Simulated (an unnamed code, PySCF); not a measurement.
Gas-phase reaction (SMILES): C[SiH](C)F [fluoro(dimethyl)silane] + F (HF) -> C[Si](C)(F)F [difluoro(dimethyl)silane] + [H][H] (H2); hydrogen fluoride cleaves one Si-H bond, a model of a ligand-exchange step.

Structures are relaxed separately at B3LYP-D3(BJ)/def2-TZVP in the unnamed code. Cores are frozen in the correlated levels unless marked. Spin-orbit coupling is left out. Non-relativistic. Basis-set limits of correlation are two-point, X^-3; Hartree-Fock from the larger set. The bracket is a focal-point correction in the basis named. Thermal terms are rigid-rotor harmonic-oscillator values from B3LYP-D3(BJ) frequencies (unnamed code or PySCF) at 298.15 K and 1 atm. 1 Eh = 627.5095 kcal/mol.

| species | E, RI-MP2/CBS(aug-cc-pV(T+d)Z,aug-cc-pV(Q+d)Z)+[CCSD(T)-MP2]/aug-cc-pV(T+d)Z (unnamed code) (Eh) | E, PBE-D3(BJ)/def2-TZVPD (unnamed code + dftd3) (Eh) | H - E (Eh) |
|---|---|---|---|
| C[SiH](C)F | -469.28036 | -469.57430 | 0.09219 |
| F (HF) | -100.39388 | -100.39533 | 0.01259 |
| C[Si](C)(F)F | -568.55400 | -568.85428 | 0.08775 |
| [H][H] (H2) | -1.17524 | -1.16598 | 0.01336 |

Question: Work out ΔE and ΔH at 298.15 K at the first level, then ΔH at the second.

Answer: 
1. ΔE = [(-568.55400) + (-1.17524)] - [(-469.28036) + (-100.39388)] = -0.05500 Eh = -34.5 kcal/mol at RI-MP2/CBS(aug-cc-pV(T+d)Z,aug-cc-pV(Q+d)Z)+[CCSD(T)-MP2]/aug-cc-pV(T+d)Z.
2. The terms H - E add up to -0.00367 Eh, so ΔH = (-0.05500 + (-0.00367))×627.5095 = -36.8 kcal/mol.
3. At PBE-D3(BJ)/def2-TZVPD the same steps give ΔE = -31.8 and ΔH = -34.1 kcal/mol, a shift of +2.7 from the first level.
4. These values are not checked against measurement here, since the tables used lack a sound gas-phase enthalpy of formation for at least one species.
